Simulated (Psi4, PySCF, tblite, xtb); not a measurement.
Intermolecular potential of F4Si ··· C6F6 (SMILES F[Si](F)(F)F and Fc1c(F)c(F)c(F)c(F)c1F). Monomers: optimised at B3LYP-D3(BJ) (def2-TZVP), held rigid. Orientation: lowest of the rigid-body minima from ten starts at GFN2-xTB. Only R, the distance of the centres of mass, is varied, so the lowest point isn't the relaxed dimer.

Geometry at R = 4.00 Å (first 5 atoms: monomer A):
```
17

F     -1.0825     0.9900     0.5521
Si    -0.0001    -0.0001    -0.0005
F      1.2078     0.8155    -0.5779
F      0.5019    -0.9241     1.1619
F     -0.6270    -0.8814    -1.1356
F     -0.0001     4.2075    -1.3874
C     -1.1820     3.6499    -1.1331
C     -1.7038     2.7018    -2.0024
F     -1.0231     2.3506    -3.0913
C     -2.9357     2.1199    -1.7360
F     -3.4369     1.2104    -2.5688
C     -3.6458     2.4864    -0.6009
F     -4.8276     1.9287    -0.3470
C     -3.1239     3.4345     0.2684
F     -3.8046     3.7857     1.3573
C     -1.8920     4.0164     0.0020
F     -1.3909     4.9260     0.8348
```

Levels: RHF/STO-3G = restricted Hartree-Fock/STO-3G, no counterpoise correction run with PySCF; GFN2-xTB (tblite); GFN1-xTB (xtb); SAPT0/jun-cc-pVDZ, frozen core (Psi4); RKS-B3LYP/6-31G* = restricted B3LYP/6-31G*, spherical d, no counterpoise correction (PySCF 2.14.0).

Interaction energies in kcal/mol (negative: bound); R is the distance of the centres of mass, d the F1···C8 distance.

```json
[
 {"R / Å": "3.44", "d / Å": "2.76", "RHF/STO-3G": "7.16", "GFN2-xTB": "0.97", "GFN1-xTB": "-0.67", "SAPT0/jun-cc-pVDZ": "8.88", "RKS-B3LYP/6-31G*": "6.28"},
 {"R / Å": "3.56", "d / Å": "2.84", "RHF/STO-3G": "4.46", "GFN2-xTB": "-1.15", "GFN1-xTB": "-2.12", "SAPT0/jun-cc-pVDZ": "5.39", "RKS-B3LYP/6-31G*": "3.21"},
 {"R / Å": "3.81", "d / Å": "3.00", "RHF/STO-3G": "1.60", "GFN2-xTB": "-3.06", "GFN1-xTB": "-3.25", "SAPT0/jun-cc-pVDZ": "1.48", "RKS-B3LYP/6-31G*": "0.08"},
 {"R / Å": "4.00", "d / Å": "3.14", "RHF/STO-3G": "0.72", "GFN2-xTB": "-3.33", "GFN1-xTB": "-3.29", "SAPT0/jun-cc-pVDZ": "0.20", "RKS-B3LYP/6-31G*": "-0.68"},
 {"R / Å": "4.18", "d / Å": "3.27", "RHF/STO-3G": "0.34", "GFN2-xTB": "-3.19", "GFN1-xTB": "-3.07", "SAPT0/jun-cc-pVDZ": "-0.35", "RKS-B3LYP/6-31G*": "-0.82"},
 {"R / Å": "4.43", "d / Å": "3.46", "RHF/STO-3G": "0.12", "GFN2-xTB": "-2.77", "GFN1-xTB": "-2.65", "SAPT0/jun-cc-pVDZ": "-0.61", "RKS-B3LYP/6-31G*": "-0.65"},
 {"R / Å": "4.72", "d / Å": "3.69", "RHF/STO-3G": "0.03", "GFN2-xTB": "-2.23", "GFN1-xTB": "-2.15", "SAPT0/jun-cc-pVDZ": "-0.61", "RKS-B3LYP/6-31G*": "-0.38"},
 {"R / Å": "4.97", "d / Å": "3.89", "RHF/STO-3G": "0.00", "GFN2-xTB": "-1.82", "GFN1-xTB": "-1.77", "SAPT0/jun-cc-pVDZ": "-0.53", "RKS-B3LYP/6-31G*": "-0.22"},
 {"R / Å": "5.48", "d / Å": "4.32", "RHF/STO-3G": "-0.02", "GFN2-xTB": "-1.16", "GFN1-xTB": "-1.18", "SAPT0/jun-cc-pVDZ": "-0.36", "RKS-B3LYP/6-31G*": "-0.07"},
 {"R / Å": "6.17", "d / Å": "4.93", "RHF/STO-3G": "-0.03", "GFN2-xTB": "-0.63", "GFN1-xTB": "-0.67", "SAPT0/jun-cc-pVDZ": "-0.20", "RKS-B3LYP/6-31G*": "-0.03"},
 {"R / Å": "7.23", "d / Å": "5.90", "RHF/STO-3G": "-0.02", "GFN2-xTB": "-0.26", "GFN1-xTB": "-0.31", "SAPT0/jun-cc-pVDZ": "-0.09", "RKS-B3LYP/6-31G*": "-0.02"},
 {"R / Å": "8.47", "d / Å": "7.06", "RHF/STO-3G": "-0.01", "GFN2-xTB": "-0.11", "GFN1-xTB": "-0.14", "SAPT0/jun-cc-pVDZ": "-0.04", "RKS-B3LYP/6-31G*": "-0.01"}
]
```

Lowest grid point: RHF/STO-3G -0.03 kcal/mol at R = 6.17 Å; GFN2-xTB -3.33 kcal/mol at R = 4.00 Å; GFN1-xTB -3.29 kcal/mol at R = 4.00 Å; SAPT0/jun-cc-pVDZ -0.61 kcal/mol at R = 4.43 Å; RKS-B3LYP/6-31G* -0.82 kcal/mol at R = 4.18 Å.
